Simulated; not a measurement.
`[SiH3][SiH]1[SiH2]S1` + `O[SiH2]CCl` → `O[SiH]([SiH3])CCl` + `[SiH2]1[SiH2]S1`  (formal exchange of groups at the Si–Si bond)

Program: an electronic-structure code. Geometries: PBE0-D4/def2-TZVP. ΔE: electronic, gas phase. CCSD(T)/CBS is the MP2 limit (def2-TZVPP, def2-QZVPP) plus CCSD(T) − MP2 in def2-TZVPP, frozen cores. Functionals use def2-TZVPP. Each species was taken in one conformer, which may not be the lowest.

```
         level  ΔE (kJ/mol)
     r2SCAN-D4         17.4
       PBE0-D4         17.2
 HF/def2-QZVPP         17.1
CCSD/CBS(def2)         17.5
```

**Question.** What does CCSD(T)/CBS give? (An estimate is asked.)

**Answer.** Computed: +18.2 kJ/mol. The listed levels differ from it by -0.8, -1.0, -1.1, -0.7 kJ/mol.

Largest T1 diagnostic among the species: 0.014.

CCSD(T)/CBS has its own doubt, a few kJ/mol and more with outer-core shells, so smaller differences from it don't rank the levels.

Wall times of runs on species here: CCSD(T)/def2-TZVPP single point (4 runs), 9.5 s to 9.3 min each. They ran on 2 to 4 threads of Arm Neoverse V1 or Intel Xeon 6975P-C. Shared hosts; development build.
